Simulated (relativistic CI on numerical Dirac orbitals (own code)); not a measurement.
# What each ingredient does to the levels of Bk XXI

Base calculation: Dirac-Coulomb-Breit CI, orbitals from a KLI potential per configuration, model QED, unscaled Slater integrals.

Configurations in the expansion (outside the closed core [Kr] 4d10): 4f14.5s2.5p6.5d9, 4f14.5s2.5p6.5d8.5f, 4f14.5s2.5p5.5d10, 4f14.5s2.5p6.5d8.6s, 4f14.5s2.5p6.5d8.5g, 4f14.5s.5p6.5d10, 4f14.5s2.5p6.5d8.6p, 4f14.5s2.5p5.5d9.5f, 4f14.5s2.5p6.5d7.5f.6s, 4f14.5s2.5p6.5d7.6s.6p, 4f14.5s2.5p6.5d8.6d, 4f14.5s2.5p5.5d9.5g, 4f14.5s.5p6.5d9.5f, 4f14.5s2.5p5.5d9.6s, 4f14.5s2.5p6.5d8.7s, 4f14.5s2.5p6.5d8.6f, 4f14.5s2.5p6.5d7.5f.5g, 4f14.5s2.5p6.5d8.7p, 4f14.5s2.5p6.5d8.7f, 4f14.5s2.5p6.5d8.8p, 4f14.5s2.5p5.5d9.6d, 4f13.5s2.5p6.5d10, 4f14.5s.5p6.5d8.6s.6p, 4f14.5p6.5d10.6s, 4f14.5s2.5p6.5d7.6s2, 4f14.5s2.5p6.5d6.5f.6s2, 4f14.5s2.5p6.5d6.5g.6s2, 4f14.5s2.5p6.5d6.6s2.6p. Double excitations out of closed p, d and f shells are left out; levels of such configurations are missing from the list, as are those of other unlisted configurations, and high levels can miss mixing partners.

Variants: (1) Breit term removed. Shifts of the energy above 4f14.5s2.5p6.5d9 2D_5/2, in cm⁻¹, for the lowest level and the first level of each name with at least 55 % of one term (blank where a level changes its place among those of its configuration and J or its character, or is not in the variant):

```tsv
Level	Base	Δ(1)
4f14.5s2.5p6.5d9 2D_5/2	0	0
4f14.5s2.5p6.5d9 2D_3/2	110367	+1845
4f14.5s2.5p6.5d8.6s 4F_9/2	950236	-1105
4f14.5s2.5p6.5d8.6s 2F_7/2	963703	-1085
4f14.5s2.5p5.5d10 2P°_3/2	1011673	+3258
4f14.5s2.5p6.5d8.6s 4F_7/2	1059733	+728
4f14.5s2.5p6.5d8.6s 4F_5/2	1061267	+723
4f14.5s2.5p6.5d8.5f 4I°_15/2	1069560	+2618
4f14.5s2.5p6.5d8.5f 4H°_13/2	1078094	+2556
4f14.5s2.5p6.5d8.6s 4P_3/2	1078183	+658
4f14.5s2.5p6.5d8.6s 2P_3/2	1089690	+689
4f14.5s2.5p6.5d8.6s 2G_9/2	1091560	+807
4f14.5s2.5p6.5d8.6s 2G_7/2	1094251	+803
4f14.5s2.5p6.5d8.6s 2P_1/2	1095600	+628
```

At this charge energies of transitions that change n are usually good to better than 1 %, and those within a shell (Δn = 0) to a few per cent.

Ionisation energy from the two ground configurations alone: base 526.2 eV; Breit term removed 526.393 eV. The NIST ASD value (theoretical) is 526 eV.

LS names give the leading component of a level, which can be under half, so a name can repeat, a term be missing and a line seem to break the LS rules.

Of two timed runs behind this, the shorter took 6.5 s of wall time and the longer 7.4 s, on one thread of Intel Xeon 6975P-C (Granite Rapids). The hosts were shared with other jobs.
